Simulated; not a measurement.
Basis sets compared for benzotrithiophene (C₁₂H₆S₃). Charge 0, multiplicity 1. Geometry PBE-D4/def2-SVP. The program on 4 threads of Arm Neoverse V1 on a shared host; times are rough, and most runs start from earlier orbitals.

```xyz
21

C     2.284   -1.312   -2.369
C     2.191   -0.044   -1.847
C     1.116    0.087   -0.903
C     0.404   -1.129   -0.733
S     1.073   -2.393   -1.736
C    -0.705   -1.244    0.153
C    -1.539   -2.375    0.455
C    -2.516   -2.081    1.376
S    -2.462   -0.424    1.911
C    -1.091   -0.088    0.881
C    -0.411    1.157    0.749
C    -0.652    2.419    1.392
C     0.232    3.393    0.994
S     1.389    2.816   -0.175
C     0.687    1.217   -0.148
H     3.007   -1.686   -3.105
H     2.867    0.775   -2.126
H    -1.414   -3.368    0.003
H    -3.282   -2.752    1.782
H    -1.454    2.593    2.123
H     0.276    4.438    1.323
```

Binding counts from free atoms (C triplet, S triplet, H doublet) in the same basis, without a counterpoise term.

```
           level  functions  energy (Eh)  HOMO (eV)  LUMO (eV)  binding per atom (eV)  wall time
 PBE-D4/def2-SVP        252   -1653.7466      -5.18      -1.66                   5.62        7 s
PBE0-D4/def2-SVP        252   -1653.8665      -6.12      -0.96                   5.47       14 s
```

(1) Estimate the rows for PBE-D4/def2-TZVP, PBE0-D4/def2-TZVP (with forces).

Answers

(1) 
```csv
level,functions,energy (Eh),HOMO (eV),LUMO (eV),binding per atom (eV),wall time
PBE-D4/def2-TZVP,519,-1654.6490,-5.24,-1.78,5.55,18 s
PBE0-D4/def2-TZVP (with forces),519,-1654.7638,-6.11,-1.03,5.41,74 s
```
